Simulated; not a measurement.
`CB(S)CF` + `CC(N)F` → `CB(S)C(N)F` + `CCF`  (formal exchange of groups at a B–C bond)

Computed with an electronic-structure code on PBE0-D4/def2-TZVP structures; ΔE is electronic, products minus reactants. CCSD(T)/CBS is the MP2 limit (def2-TZVPP, def2-QZVPP) plus CCSD(T) − MP2 in def2-TZVPP, frozen cores. Functionals use def2-TZVPP. B3LYP here is the variant with VWN-RPA as its local correlation; programs differ in this. One conformer a species, not always the lowest.

Is it downhill or uphill in electronic energy at CCSD(T)/CBS, and by how much? (An estimate is asked.)

The calculation gave: Uphill: ΔE = +0.08 eV.

What do these levels give: PBE-D4, r2SCAN-D4, ωB97X-V, PBE, B3LYP, HF/def2-TZVPP, SCS-MP2/def2-TZVPP, CCSD/def2-TZVPP, HF/def2-QZVPP, MP2/def2-QZVPP, HF/CBS(def2), CCSD/CBS(def2)? (An estimate is asked.)

The calculation gave: PBE-D4 0.05, r2SCAN-D4 0.09, ωB97X-V 0.09, PBE 0.07, B3LYP 0.10, HF/def2-TZVPP 0.15, SCS-MP2/def2-TZVPP 0.09, CCSD/def2-TZVPP 0.10, HF/def2-QZVPP 0.16, MP2/def2-QZVPP 0.08, HF/CBS(def2) 0.16, CCSD/CBS(def2) 0.10 eV.

Largest T1 diagnostic among the species: 0.013.

In def2-TZVPP, CCSD(T) changes the Hartree–Fock value by −0.07 eV (the triples alone add −0.02 eV) and MP2 changes it by −0.08 eV.

Wall times of runs on species here: PBE0-D4/def2-TZVP vibrational analysis (2 runs), 30 s to 1.9 min each. They ran on 2 threads of Arm Neoverse V2 (where recorded). Some shared hosts; development build.
